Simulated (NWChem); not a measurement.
System: CH$_{4}$BF$_{3}$O; SMILES of its parts CO.FB(F)F

Parts of the log:

```
             Northwest Computational Chemistry Package (NWChem) 7.3.0
             --------------------------------------------------------

                             Geometry "geometry" -> ""
                             -------------------------

 Output coordinates in angstroms (scale by  1.889725989 to convert to a.u.)

  No.       Tag          Charge          X              Y              Z
 ---- ---------------- ---------- -------------- -------------- --------------
    1 B                    5.0000    -0.09165700     0.63751200    -0.00103500
    2 F                    9.0000     0.96031100     1.46016700     0.21296800
    3 F                    9.0000    -1.10365000     0.68584500     0.88657600
    4 F                    9.0000    -0.46539100     0.50011200    -1.29831400
    5 C                    6.0000    -0.07336000    -2.03626900    -0.04878600
    6 O                    8.0000     0.63182000    -0.85947200     0.34532800
    7 H                    1.0000    -0.18625800    -2.07882400    -1.14098400
    8 H                    1.0000    -1.06122200    -1.96787400     0.42076300
    9 H                    1.0000     0.45468000    -2.92078700     0.33140100
   10 H                    1.0000     1.53284300    -0.83965200    -0.00558000

 Effective nuclear repulsion energy (a.u.)     264.1148343451

                              NWChem Property Module
                              ----------------------

  itol2e modified to match energy
  convergence criterion.

                                 NWChem DFT Module
                                 -----------------

 Summary of "ao basis" -> "ao basis" (spherical)
 ------------------------------------------------------------------------------
       Tag                 Description            Shells   Functions and Types
 ---------------- ------------------------------  ------  ---------------------
 B                          pcsseg-1                 7       17   3s3p1d
 F                          pcsseg-1                 7       17   3s3p1d
 C                          pcsseg-1                 7       17   3s3p1d
 O                          pcsseg-1                 7       17   3s3p1d
 H                          pcsseg-1                 3        5   2s1p

  itol2e modified to match energy
  convergence criterion.

            General Information
            -------------------
          SCF calculation type: DFT
          Wavefunction type:  closed shell.
          No. of atoms     :    10
          No. of electrons :    50
           Alpha electrons :    25
            Beta electrons :    25
          Charge           :     0
          Spin multiplicity:     1
          Use of symmetry is: off; symmetry adaption is: off
          Maximum number of iterations: 150
          AO basis - number of functions:   122
                     number of shells:    54
          Convergence on energy requested:  1.00D-07
          Convergence on density requested:  1.00D-05
          Convergence on gradient requested:  5.00D-04

              XC Information
              --------------
                        Slater Exchange Functional  1.000 local
                      VWN V Correlation Functional  1.000 local

             Grid Information
             ----------------
          Grid used for XC integration:  fine
          Radial quadrature: Mura-Knowles
          Angular quadrature: Lebedev.
          Tag              B.-S. Rad. Rad. Pts. Rad. Cut. Ang. Pts.
          ---              ---------- --------- --------- ---------
          B                   0.85       70          11.0       590
          F                   0.50       70          12.0       590
          C                   0.70       70          10.0       590
          O                   0.60       70           8.0       590
          H                   0.35       60          11.0       590
          Grid pruning is: on
          Number of quadrature shells:   660
          Spatial weights used:  Erf1

[...]

          -----------------------------------------
          Chemical Shielding Tensors (GIAO, in ppm)
          -----------------------------------------

                                NWChem CPHF Module
                                ------------------

  scftype          =     RHF
  nclosed          =       25
  nopen            =        0
  variables        =     2425
  # of vectors     =        3
  tolerance        = 0.10D-03
  level shift      = 0.00D+00
  max iterations   =       50
  max subspace     =       30

 SCF residual:    1.8085283064004501E-005

Iterative solution of linear equations
  No. of variables     2425
  No. of equations        3
  Maximum subspace       30
        Iterations       50
       Convergence  1.0D-04

   iter   nsub   residual    time
   ----  ------  --------  ---------
     1      3    6.68D-06      60.5

      Atom:    1  B
        Diamagnetic
    196.5741      2.7323     -0.7954
      2.7323    193.1053      1.3489
     -0.7954      1.3489    196.6700

        Paramagnetic
   -100.3419      4.6481     -2.3992
      4.6481   -109.3154      2.1205
     -2.3992      2.1205    -98.8103

        Total Shielding Tensor
     96.2322      7.3804     -3.1946
      7.3804     83.7899      3.4694
     -3.1946      3.4694     97.8598

           isotropic =      92.6273
          anisotropy =      12.1802

          Principal Components and Axis System
                 1           2           3
              100.7474     97.8676     79.2669

      1         0.7727      0.4719     -0.4247
      2         0.2140      0.4362      0.8740
      3        -0.5977      0.7662     -0.2361

      Atom:    2  F
        Diamagnetic
    477.0870     12.3910      3.2450
     12.3910    474.3930      2.7232
      3.2450      2.7232    461.8565

        Paramagnetic
   -132.4630      8.4553     18.9636
      8.4553   -130.4128     -6.2480
     18.9636     -6.2480   -203.1327

        Total Shielding Tensor
    344.6241     20.8463     22.2086
     20.8463    343.9802     -3.5248
     22.2086     -3.5248    258.7238

           isotropic =     315.7760
          anisotropy =      76.7186

          Principal Components and Axis System
                 1           2           3
              366.9217    327.8811    252.5253

      1         0.7436     -0.6186     -0.2536
      2         0.6556      0.7492      0.0949
      3         0.1313     -0.2368      0.9626

      Atom:    3  F
        Diamagnetic
    476.5063     -2.1119    -13.6436
     -2.1119    463.3835      1.5357
    -13.6436      1.5357    472.0900

        Paramagnetic
   -155.2514    -18.3862    -30.5787
    -18.3862   -145.8582    -26.0487
    -30.5787    -26.0487   -120.6966

        Total Shielding Tensor
    321.2549    -20.4981    -44.2223
    -20.4981    317.5253    -24.5130
    -44.2223    -24.5130    351.3934

           isotropic =     330.0579
          anisotropy =      81.1782

          Principal Components and Axis System
                 1           2           3
              384.1767    336.5384    269.4586

      1        -0.5384     -0.5258      0.6586
      2        -0.1400      0.8265      0.5453
      3         0.8310     -0.2014      0.5186

      Atom:    4  F
        Diamagnetic
    463.5536     -0.0535      7.6508
     -0.0535    464.4474      0.7748
      7.6508      0.7748    485.2584

        Paramagnetic
   -179.1981    -22.4219      3.4090
    -22.4219   -147.0106      5.5516
      3.4090      5.5516   -113.3262

        Total Shielding Tensor
    284.3556    -22.4754     11.0597
    -22.4754    317.4368      6.3264
     11.0597      6.3264    371.9323

           isotropic =     324.5749
          anisotropy =      73.4656

          Principal Components and Axis System
                 1           2           3
              373.5519    328.7927    271.3800

      1         0.1055     -0.4541      0.8847
      2         0.0696      0.8908      0.4490
      3         0.9920     -0.0142     -0.1256

      Atom:    5  C
        Diamagnetic
    245.0314      7.0307      3.2558
      7.0307    258.7437      3.8986
      3.2558      3.8986    243.8248

        Paramagnetic
   -128.9279     31.1744      9.2189
     31.1744   -102.6962     11.1151
      9.2189     11.1151   -137.4557

        Total Shielding Tensor
    116.1035     38.2051     12.4746
     38.2051    156.0475     15.0137
     12.4746     15.0137    106.3691

           isotropic =     126.1734
          anisotropy =      86.7287

          Principal Components and Axis System
                 1           2           3
              183.9925    102.4023     92.1253

      1         0.5092      0.1226      0.8518
      2         0.8260     -0.3475     -0.4438
      3         0.2416      0.9296     -0.2783

      Atom:    6  O
        Diamagnetic
    397.6421      4.2581     -1.7564
      4.2581    400.3411      2.8308
     -1.7564      2.8308    376.2993

        Paramagnetic
    -77.4550    -48.1275    -16.1261
    -48.1275   -126.8858    -13.8636
    -16.1261    -13.8636   -146.7193

        Total Shielding Tensor
    320.1871    -43.8694    -17.8825
    -43.8694    273.4554    -11.0329
    -17.8825    -11.0329    229.5799

           isotropic =     274.4075
          anisotropy =     109.3996

          Principal Components and Axis System
                 1           2           3
              347.3405    258.6703    217.2116

      1         0.8623      0.3874      0.3262
      2        -0.4994      0.7575      0.4205
      3        -0.0842     -0.5255      0.8466

      Atom:    7  H
        Diamagnetic
     21.2751      1.7013      3.1726
      1.7013     27.1544      4.0991
      3.1726      4.0991     36.2009

        Paramagnetic
      2.3298      0.0769     -1.2593
      0.0769      1.5830     -0.7658
     -1.2593     -0.7658     -7.4263

        Total Shielding Tensor
     23.6049      1.7782      1.9133
      1.7782     28.7373      3.3333
      1.9133      3.3333     28.7746

[...]
```

Level: LDA (Slater exchange, VWN5)/pcSseg-1, GIAO. All runs use the structure optimised with PBE0/def2-SVP. The printed shielding anisotropy is the first printed principal value minus the mean of the other two.

### Question
Which NWChem input produces such a log?

### Answer
Several could match; the one computed here: the input that was run:
```
start job
memory heap 200 mb stack 900 mb global 1100 mb
geometry units angstroms noautosym nocenter noautoz
  B     -0.091657     0.637512    -0.001035
  F      0.960311     1.460167     0.212968
  F     -1.103650     0.685845     0.886576
  F     -0.465391     0.500112    -1.298314
  C     -0.073360    -2.036269    -0.048786
  O      0.631820    -0.859472     0.345328
  H     -0.186258    -2.078824    -1.140984
  H     -1.061222    -1.967874     0.420763
  H      0.454680    -2.920787     0.331401
  H      1.532843    -0.839652    -0.005580
end
basis spherical
  * library pcsseg-1
end
dft
  xc slater vwn_5
  iterations 150
end
property
  shielding
end
task dft property
```
